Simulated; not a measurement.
Trial structure: H8O3Si3 (intended: SMILES O[SiH2][Si@H](O)O[SiH3]), all coordinates scaled by 1.40.

```xyz
14

O     -1.9242     1.9986     1.9743
Si    -2.5981     0.2925     0.4231
Si    -0.1189    -0.6885    -1.2180
O     -0.8300    -2.4146    -2.7301
O      1.5312    -1.6014     0.2876
Si     3.0750     0.1786     0.7944
H     -1.2703     1.3122     2.9859
H     -3.4078    -1.2966     1.4520
H     -4.0050     1.0584    -0.8694
H      0.6133     0.8848    -2.3364
H     -1.6792    -1.7737    -3.6191
H      2.0836     1.8038     1.5806
H      4.4386    -0.4903     2.1834
H      4.0921     0.7362    -0.9082
```
Charge 0, spin multiplicity 1.

Q: Does this structure survive relaxation with B3LYP (VWN5)/def2-TZVP, restricted, and what comes out?

A: After 41 energy evaluations the energy has fallen by 564.4 kcal/mol and the intended bonds are there. Against the start, every stretched bond has shortened, among them O1–Si2 (2.40 → 1.66 Å), O1–H7 (1.39 → 0.96 Å), Si2–Si3 (3.13 → 2.36 Å), Si2–H8 (2.06 → 1.49 Å), Si2–H9 (2.06 → 1.48 Å), Si3–O4 (2.40 → 1.65 Å), Si3–O5 (2.41 → 1.65 Å), Si3–H10 (2.06 → 1.49 Å). The end point (C1): minimum.

Final geometry:
Distances (Å): O1–Si2 1.662, O1–H7 0.961, Si2–Si3 2.355, Si2–H8 1.488, Si2–H9 1.481, Si3–O4 1.652, Si3–O5 1.646, Si3–H10 1.489, O4–H11 0.961, O5–Si6 1.640, Si6–H12 1.480, Si6–H13 1.481, Si6–H14 1.484; angles (°): Si2–O1–H7 117.7, O1–Si2–Si3 111.2, O1–Si2–H8 111.4, O1–Si2–H9 105.3, Si3–Si2–H8 109.1, Si3–Si2–H9 111.2, H8–Si2–H9 108.7, Si2–Si3–O4 106.7, Si2–Si3–O5 107.3, Si2–Si3–H10 115.3, O4–Si3–O5 112.1, O4–Si3–H10 108.7, O5–Si3–H10 106.8, Si3–O4–H11 119.4, Si3–O5–Si6 149.9, O5–Si6–H12 108.6, O5–Si6–H13 109.9, O5–Si6–H14 110.4, H12–Si6–H13 109.4, H12–Si6–H14 109.4, H13–Si6–H14 109.1.

Bonds are judged by distance (1.2 times the sum of covalent radii, 1.32 for bridging hydrogen, 1.5 where pieces are held stiffly; atoms across a flat four-ring of two O, N, S or halogen bridges, and doubly bridged s-block atoms, are not joined).
